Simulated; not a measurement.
`[SiH3]O[SiH2]O[SiH3]` + `FCCCS` → `FC[SiH2]O[SiH3]` + `[SiH3]OCCS`  (formal exchange of groups at the Si–O bond)

Computed with an electronic-structure code on PBE0-D4/def2-TZVP structures; ΔE is electronic, products minus reactants. CBS: MP2 limit from def2 TZ/QZ plus the TZ coupled-cluster correction, frozen cores. Functionals use def2-TZVPP. B3LYP here is the variant with VWN-RPA as its local correlation; programs differ in this. Each species was taken in one conformer, which may not be the lowest.

| level | ΔE (kcal/mol) | difference from CCSD(T)/CBS |
| --- | --- | --- |
| PBE-D4 | 44.5 | -4.9 |
| r2SCAN-D4 | 47.8 | -1.6 |
| PBE0-D4 | 46.8 | -2.6 |
| B3LYP-D4 | 47.4 | -2.0 |
| ωB97X-V | 47.2 | -2.2 |
| ωB97M-V | 47.8 | -1.6 |
| B2PLYP | 48.3 | -1.1 |
| PBE | 44.0 | -5.4 |
| r2SCAN | 47.7 | -1.7 |
| PBE0 | 46.4 | -3.0 |
| B3LYP | 46.6 | -2.8 |
| HF/def2-TZVPP | 50.8 | 1.4 |
| MP2/def2-TZVPP | 50.7 | 1.3 |
| SCS-MP2/def2-TZVPP | 50.0 | 0.6 |
| CCSD/def2-TZVPP | 49.3 | -0.1 |
| CCSD(T)/def2-TZVPP | 48.9 | -0.5 |
| HF/def2-QZVPP | 51.2 | 1.8 |
| MP2/def2-QZVPP | 51.1 | 1.7 |
| SCS-MP2/def2-QZVPP | 50.4 | 1.0 |
| HF/CBS(def2) | 51.2 | 1.8 |
| MP2/CBS(def2) | 51.2 | 1.8 |
| CCSD/CBS(def2) | 49.8 | 0.4 |
| CCSD(T)/CBS | 49.4 | 0 |

Largest T1 diagnostic among the species: 0.012.

The D4 term adds +0.8 kcal/mol with B3LYP and +0.5 kcal/mol with PBE0; it sums over pairs of atoms, weighted by their polarisabilities, and B3LYP, whose exchange is more repulsive, gets the larger term. From PBE to PBE0 (25 % exact exchange), in def2-TZVPP and without D4, ΔE moves by +2.4 kcal/mol.

CCSD(T)/CBS has its own doubt, a few kJ/mol and more with outer-core shells, so smaller differences from it don't rank the levels.

Wall-clock times of runs on species here (12 to 13 atoms): PBE-D4/def2-TZVPP single point (4 runs), 1.9 to 4.2 s each; r2SCAN-D4/def2-TZVPP single point (4 runs), 3 to 8 s each; wB97X-V/def2-TZVPP single point (4 runs), 4.9 to 13 s each; wB97M-V/def2-TZVPP single point (4 runs), 7 to 19 s each; PBE0-D4/def2-TZVP relaxation (4 runs), 15 to 77 s each; CCSD(T)/def2-TZVPP single point (4 runs), 1.7 to 6 min each. They ran on 4 threads of Arm Neoverse V1 or Intel Xeon Platinum 8488C (where recorded). Some hosts were shared, and the program was a development build.
